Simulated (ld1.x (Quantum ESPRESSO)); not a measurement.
## Pseudopotential generation for Np: TM semilocal, PBEsol, scalar-relativistic.

```json
{
 "Element": "Np",
 "Generator": "ld1.x (Quantum ESPRESSO) 7.5",
 "Type": "norm-conserving Troullier–Martins (semilocal form)",
 "Functional": "PBEsol",
 "Relativity": "scalar-relativistic",
 "Frozen core": "[Xe] 4f14 5d10",
 "Valence charge": "15",
 "Reference configuration": "5f4 6s2 6p6 6d1 7s0.5 7p0 (charge +1.5)",
 "Partial waves": "6s (bound): rc 1.40 bohr; 6d (bound): rc 3.60 bohr; 5f (bound): rc 1.10 bohr; 6p (bound): rc 1.70 bohr",
 "Local potential": "the p channel",
 "Core correction": "a·sin(br)/r model core inside 1.00 bohr"
}
```

Occupied shells without a wave of their own: 7s. They enter only through the test configuration that unscreens the potential, and ld1.x also counts them in the model core charge.

All-electron outer shells of the reference configuration (PBEsol, scalar-relativistic, ld1.x):

| shell | level (eV) | outermost node (bohr) | outermost maximum (bohr) |
| --- | --- | --- | --- |
| 5p | -226.89 | 0.40 | 0.69 |
| 5d | -114.23 | 0.42 | 0.78 |
| 6s | -59.67 | 0.76 | 1.32 |
| 6p | -33.65 | 0.87 | 1.58 |
| 5f | -13.89 | 0.43 | 1.02 |
| 7s | -12.23 | 1.70 | 3.17 |
| 6d | -11.03 | 1.05 | 2.26 |
| 7p | -7.65 | 2.12 | 4.18 |

Task: Estimate the cutoffs (Ry, on a coarse ladder) from which the occupation-weighted sum of valence levels, in a spherical-Bessel basis at the reference potential, stays within 10 and 1 mRy of its value at 400 Ry.

Result: 160 Ry and 180 Ry.

Task: Which valence shell sets the plane-wave cutoff?

Result: 5f: its level needs 160 Ry to come within 1 mRy, against 90 Ry for 6s.

Its largest configuration-test error is +129 meV (5f3 6s2 6p6 6d1 7s2 7p0). 2 of 7 tests not solved or not reliable. Not counted: 5f4 6s2 6p6 6d1 7s0 7p2 (solver errors, printed error -17.1 eV); 5f4 6s2 6p6 6d1 7s1 7p1 (solver errors, printed error -1136 eV).

ld1.x takes every shell without a wave as core, so the model core holds the 7s electrons as well and exchange and correlation see them twice. This cancels in the reference configuration, but the file is broken for other ones, and its errors say nothing about a proper core correction.

Run time: the run behind this took 2.7 s of wall time on one thread (processor not recorded).
